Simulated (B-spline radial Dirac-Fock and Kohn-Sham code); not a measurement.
**Magnetic form factor of the 4d shell of Rn⁴²⁺**

System: the Rn⁴²⁺ ion, configuration 1s2 2s2 2p6 3s2 3p6 3d10 4s2 4p6 4d8.

These are calculated numbers from a B-spline atomic structure program; the model is relativistic Hartree-Fock (Dirac-Fock) wave functions, averaged over the configuration. ⟨j_K⟩ is the integral of the 4d radial density with the spherical Bessel function j_K(4πsr), s = sin θ/λ.

| s (Å⁻¹) | ⟨j0⟩ | ⟨j2⟩ | ⟨j4⟩ |
| --- | --- | --- | --- |
| 0 | 1.0000 | 0.0000 | 0.0000 |
| 0.05 | 0.9974 | 0.0010 | 0.0000 |
| 0.1 | 0.9898 | 0.0041 | 0.0000 |
| 0.15 | 0.9772 | 0.0091 | 0.0000 |
| 0.2 | 0.9597 | 0.0160 | 0.0001 |
| 0.25 | 0.9377 | 0.0246 | 0.0002 |
| 0.3 | 0.9114 | 0.0348 | 0.0005 |
| 0.35 | 0.8811 | 0.0464 | 0.0008 |
| 0.4 | 0.8473 | 0.0592 | 0.0014 |
| 0.45 | 0.8104 | 0.0729 | 0.0022 |
| 0.5 | 0.7707 | 0.0873 | 0.0032 |
| 0.6 | 0.6852 | 0.1171 | 0.0063 |
| 0.7 | 0.5948 | 0.1467 | 0.0108 |
| 0.8 | 0.5031 | 0.1741 | 0.0171 |
| 0.9 | 0.4138 | 0.1977 | 0.0250 |
| 1 | 0.3297 | 0.2163 | 0.0346 |
| 1.1 | 0.2533 | 0.2289 | 0.0454 |
| 1.2 | 0.1862 | 0.2353 | 0.0572 |
| 1.4 | 0.0831 | 0.2299 | 0.0817 |
| 1.6 | 0.0212 | 0.2042 | 0.1038 |

Radial moments of the shell: ⟨r²⟩ = 0.1391, ⟨r⁴⟩ = 0.02835, ⟨r⁶⟩ = 0.007636 in powers of bohr.
